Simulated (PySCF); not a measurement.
Intended: C2H6Mg, charge -1, doublet, geometry from GFN2-xTB (such geometries of metal compounds can be far from the true shape) (a state made from the parent by changing its charge; the spin is typed, not shown lowest) (in this run its highest filled SCF level lies above zero, so its values depend strongly on the basis, on diffuse functions most of all), SVWN5/STO-3G (PySCF).

The PySCF input:
```python
from pyscf import gto, scf, dft

mol = gto.Mole()
mol.atom = '''
    Mg    0.009080    0.009256    0.012948
    C     1.749831    0.270086   -1.434596
    H     2.509756   -0.533020   -1.373606
    H     2.320999    1.207410   -1.288420
    H     1.448071    0.289514   -2.499861
    C    -1.759885   -0.280335    1.420260
    H    -2.342587   -1.201369    1.224351
    H    -2.505951    0.536898    1.379031
    H    -1.478929   -0.349016    2.489148
'''
mol.basis = 'sto-3g'
mol.spin = 1
mol.verbose = 3
mol.build()

mf = dft.UKS(mol)
mf.xc = 'lda,vwn'
mf.kernel()
mf.analyze()
```

The log (banner, timings and long lists left out):

```
Traceback (most recent call last):
  File "input.py", line 18, in <module>
  File "site-packages/pyscf/gto/mole.py", line 2604, in build
  File "site-packages/pyscf/gto/mole.py", line 2392, in nelec
RuntimeError: Electron number 30 and spin 1 are not consistent
Note mol.spin = 2S = Nalpha - Nbeta, not 2S+1
```

Why isn't this the intended calculation, and what should change?

The charge was left out. The run stops with an error: `RuntimeError: Electron number 30 and spin 1 are not consistent`. Mend: charge=-1.
```diff
 mol.basis = 'sto-3g'
+mol.charge = -1
 mol.spin = 1
```
The mended run converges to -274.35802 Eh.
